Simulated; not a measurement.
`[CH3][Ti]([CH3])([CH3])[CH3]` + `CC1=CC(C)=[O+][B-](Cl)(Cl)O1` → `CC1=CC(C)=[O+][Ti-]([CH3])([CH3])([CH3])[O]1` + `CB(Cl)Cl`  (redistribution)

Isolated molecules relaxed with PBE0-D4/def2-TZVP; ΔE leaves out vibrations. CBS: MP2 limit from def2 TZ/QZ plus the TZ coupled-cluster correction, frozen cores. DFT in def2-TZVPP. For Ti outer-core shells are correlated without core-valence functions, which leaves a few kJ/mol of doubt a bond. Scalar relativity is left out up to krypton.

| level | ΔE (kcal/mol) |
| --- | --- |
| B97M-V | -19.0 |
| r2SCANh-D4 | -17.5 |
| B2PLYP | -19.5 |
| PBE-QIDH | -17.4 |
| HF/def2-TZVPP | -19.6 |
| CCSD(T)/def2-TZVPP | -20.8 |
| SCS-MP2/def2-QZVPP | -19.6 |
| HF/CBS(def2) | -19.3 |

Question: What does CCSD(T)/CBS give? (Estimate.)

Answer: Computed: -20.3 kcal/mol. The listed levels differ from it by 1.3, 2.8, 0.8, 2.9, 0.7, -0.5, 0.7, 1.0 kcal/mol.

Largest T1 diagnostic among the species: 0.020, so the coupled-cluster value is less sure than usual.

At CCSD(T), def2-SVP lies −7.2 kcal/mol from the extrapolated value and def2-TZVPP −0.5 kcal/mol. The D4 term adds +1.1 kcal/mol with B3LYP and +0.5 kcal/mol with PBE0; it sums over pairs of atoms, weighted by their polarisabilities, and B3LYP, whose exchange is more repulsive, gets the larger term. From r2SCAN to r2SCAN0 (25 % exact exchange), in def2-TZVPP and without D4, ΔE moves by +1.3 kcal/mol.

B3LYP here is the variant with VWN-RPA as its local correlation; programs differ in this.

CCSD(T)/CBS has its own doubt, a few kJ/mol and more with outer-core shells, so smaller differences from it don't rank the levels.

Wall times of runs on species here (7 to 27 atoms): r2SCANh-D4/def2-TZVPP single point (4 runs), 3 to 23 s each on 2 to 11 threads, plus one NVIDIA H100 GPU for 3 of the runs; PBE0-D4/def2-TZVP vibrational analysis, 52 s on 4 threads. They ran on AMD EPYC 7R13 or Arm Neoverse V1. The hosts and some GPUs were shared, so the times are rough. The program was a development build.
